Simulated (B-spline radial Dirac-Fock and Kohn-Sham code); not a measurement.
Dipole and non-dipole photoemission parameters of Po 5d5/2

System: the free polonium atom, configuration [Xe] 4f14 5d10 6s2 6p4; threshold 37.74 eV (orbital energy of the model). Model: Dirac-Hartree-Slater photoionisation with a Latter tail; cross sections with all multipoles, angular parameters from the dipole term and its interference with E2. Program: a radial finite-basis atomic code.

For linearly polarised light dσ/dΩ = σ/(4π) [1 + β P₂(cos θ) + (δ + γ cos²θ) sin θ cos φ], with θ from the polarisation vector and φ the angle between the beam and the projection of the electron momentum on the plane normal to the polarisation.

```
hν (eV)  σ (kb)       β       γ       δ
   52.1   38300   0.259  -0.008   0.002
   54.6   35900   0.326  -0.008   0.002
   60.6   24500   0.528  -0.011   0.001
     73   11400   0.932  -0.021   0.001
     80    7690   1.132  -0.027   0.003
    200     120   0.552   0.484  -0.063
    291    95.3  -0.493  -0.082   0.050
    300    96.4  -0.444  -0.078   0.056
    318    98.4  -0.333  -0.057   0.063
    369     102  -0.023   0.038   0.067
    415     101   0.205   0.117   0.061
    486    96.9   0.471   0.194   0.048
    600    85.5   0.749   0.227   0.029
    647    80.4   0.831   0.221   0.023
    700    74.8   0.907   0.208   0.017
    791    65.8   1.011   0.174   0.010
   1000    49.1   1.165   0.087   0.002
   1130    41.2   1.226   0.042   0.001
   1360    30.8   1.298  -0.013   0.002
   1400    29.4   1.307  -0.019   0.002
   2170    13.0   1.390  -0.017   0.014
   2240    12.2   1.393  -0.009   0.015
   2450    10.1   1.397   0.020   0.018
   2460    10.0   1.397   0.021   0.019
   3690    3.96   1.379   0.261   0.040
   4000    3.25   1.368   0.328   0.045
   4260       ?       ?       ?       ?
   6180    1.02   1.280   0.775   0.084
 9251.7   0.315   1.159   1.272   0.142
  12000   0.140   1.066   1.606   0.194
```

Question: Give the values at 4260 eV.

Answer: σ = 2.77 kb, β = 1.359, γ = 0.385, δ = 0.050.

Values without a named source are computed, but for edge energies of neutral atoms, which are taken from tables.
